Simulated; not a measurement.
Start from `FC(F)=[CH][AlH2]` and change one atom or group to get `FC=C(F)F`.

PBE0-D4/def2-TZVP geometries, multiplicity 1.

| property | `FC(F)=[CH][AlH2]` |
| --- | --- |
| zero-point energy (PBE0-D4/def2-TZVP) / kJ/mol | 106.3 |
| HOMO energy (B3LYP/def2-TZVPP) / eV | -7.73 |
| HOMO energy (PBE/def2-TZVPP) / eV | -6.73 |
| size of the dipole moment (PBE/def2-TZVPP) / D | 0.63 |
| LUMO energy (B3LYP/def2-TZVPP) / eV | -1.97 |
| size of the dipole moment (ωB97M-V/def2-TZVPP) / D | 0.72 |

Q: What does the change do to each property? (Estimate.)

A: the program gave:
```json
{"property": "zero-point energy (PBE0-D4/def2-TZVP) / kJ/mol", "`FC=C(F)F`": "78.0", "shift": "-28.3"}
{"property": "HOMO energy (B3LYP/def2-TZVPP) / eV", "`FC=C(F)F`": "-7.36", "shift": "0.37"}
{"property": "HOMO energy (PBE/def2-TZVPP) / eV", "`FC=C(F)F`": "-6.14", "shift": "0.59"}
{"property": "size of the dipole moment (PBE/def2-TZVPP) / D", "`FC=C(F)F`": "1.09", "shift": "0.46"}
{"property": "LUMO energy (B3LYP/def2-TZVPP) / eV", "`FC=C(F)F`": "0.27", "shift": "2.24"}
{"property": "size of the dipole moment (ωB97M-V/def2-TZVPP) / D", "`FC=C(F)F`": "1.22", "shift": "0.50"}
```

With PBE0 the HOMO rises by 0.40 eV and the LUMO rises by 2.34 eV, so the gap widens by about 1.94 eV. PBE moves the HOMO by 0.59 eV and ωB97M-V by 0.33 eV. The zero-point energy changes by -28.3 kJ/mol with -6 modes. Dipoles are sizes alone; their direction can turn.

B3LYP here is the variant with VWN-RPA as its local correlation; programs differ in this.

Positive LUMOs are unbound, so they and the gaps depend on the basis.

Wall-clock times of runs on species here (6 to 8 atoms): PBE0-D4/def2-TZVPP single point (2 runs), 1.4 to 3.3 s each; B97M-V/def2-TZVPP single point (2 runs), 3.8 to 12 s each; wB97M-V/def2-TZVPP single point (2 runs), 4.1 to 14 s each; PBE0-D4/def2-TZVP relaxation (2 runs), 12 to 29 s each; PBE0-D4/def2-TZVP vibrational analysis (2 runs), 42 s to 2.3 min each. They ran on 2 threads of Arm Neoverse V1 (where recorded). Some hosts were shared with other jobs. The program was a development build.
